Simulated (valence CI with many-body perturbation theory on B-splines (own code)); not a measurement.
Basis-set convergence for Cn XL

Computed by relativistic CI+MBPT: five valence electrons over a frozen Dirac-Fock core [Xe] 4f14, a basis of 7 s, 7 p, 8 d, 6 f, 4 g, 1 h functions for each j, with the one-electron correlation potential Σ1, the two-electron term Σ2, the three-electron term Σ3, Breit, model QED; selected CI, second order for the rest, scaled by the run's own slope (own B-spline code, finite nucleus).

The last digits are not significant, and no measured levels were compared; by estimate large intervals hold to a few tenths of a per cent, small ones and those within an open d or f shell to about a per cent. Among the levels kept, up to 280 cm⁻¹ of a level comes from second order outside the variational space, and about a tenth of that is noise between levels of different J, which matters for small intervals. Only levels of the ground parity were solved; by the run's estimate the other parity begins above the list, which can be wrong where configurations are misplaced. The start configuration was taken from a lighter ion of the sequence.

The reference run has the lowest level (5d3/2^4 5d5/2) J=5/2 and an ionisation energy of 1406.73 eV. Its largest variational space holds 19997 state functions.

Levels are named by their leading jj configuration (3d3/2^4 stands for four electrons in 3d with j = 3/2), which in mixed levels can hold well under half, so a name can repeat and another be missing. Letters in brackets count levels of one name in rising energy.

Changed runs:
A. basis 6 s, 6 p, 5 d, 5 f, 1 g
B. basis 5 s, 5 p, 4 d, 4 f

Excitation energies of the reference run in cm⁻¹, and shifts in cm⁻¹:

```tsv
Level	Reference	A	B
(5d3/2^3 5d5/2^2) J=5/2 [a]	282219	-304	-803
(5d3/2^3 5d5/2^2) J=7/2 [a]	311954	-187	+217
(5d3/2^3 5d5/2^2) J=3/2 [a]	316181	-144	+147
(5d3/2^3 5d5/2^2) J=11/2	319589	-16	+334
(5d3/2^3 5d5/2^2) J=9/2	331354	-165	+732
(5d3/2^3 5d5/2^2) J=5/2 [b]	340446	-75	+1194
(5d3/2^3 5d5/2^2) J=7/2 [b]	350899	-47	+1326
(5d3/2^3 5d5/2^2) J=1/2	351259	-0.5	+1416
(5d3/2^3 5d5/2^2) J=3/2 [b]	398102	+117	+2052
(5d3/2^2 5d5/2^3) J=5/2 [a]	590814	-391	-857
(5d3/2^2 5d5/2^3) J=7/2 [a]	614942	-332	+24
(5d3/2^2 5d5/2^3) J=11/2	619941	-248	+22
Ionisation energy (eV)	1406.73	-0.08	-0.25
```

Run times: 3 timed runs behind this needed 1.7 to 4.5 min of wall time each, on one thread of Arm Neoverse N1. The hosts were shared, so the times are rough.
